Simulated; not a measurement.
`[SiH3][Si]1(Cl)CN1` → `C=N[SiH]([SiH3])Cl`  (isomerisation)

Calculated with an electronic-structure code (gas phase, PBE0-D4/def2-TZVP geometries, no zero-point term in ΔE). CCSD(T)/CBS adds triple-zeta CCSD(T) − MP2 to the extrapolated MP2 energy (def2 sets, frozen cores). DFT in def2-TZVPP. Each species was taken in one conformer, which may not be the lowest.

Task: Is it downhill or uphill in electronic energy at CCSD(T)/CBS, and by how much? (Best estimate.)

Result: Computed: Downhill: ΔE = -54.1 kJ/mol.

Task: What do these levels give: B2PLYP, PBE, r2SCAN, SCS-MP2/def2-TZVPP, MP2/def2-QZVPP, HF/CBS(def2)? (Best estimate.)

Result: The calculation gave: B2PLYP -60.2, PBE -40.4, r2SCAN -44.5, SCS-MP2/def2-TZVPP -59.2, MP2/def2-QZVPP -45.7, HF/CBS(def2) -89.5 kJ/mol.

Largest T1 diagnostic among the species: 0.013.

In def2-TZVPP, CCSD(T) changes the Hartree–Fock value by +32.4 kJ/mol (the triples alone add +2.1 kJ/mol) and MP2 changes it by +42.1 kJ/mol.

Wall-clock times of runs on species here (11 atoms): PBE0-D4/def2-TZVPP single point (2 runs), 2.9 to 3.9 s each; CCSD(T)/def2-TZVPP single point (2 runs), 97 s to 2.7 min each. They ran on 4 threads of Arm Neoverse V1 or Intel Xeon Platinum 8488C. The hosts were shared, and the program was a development build.
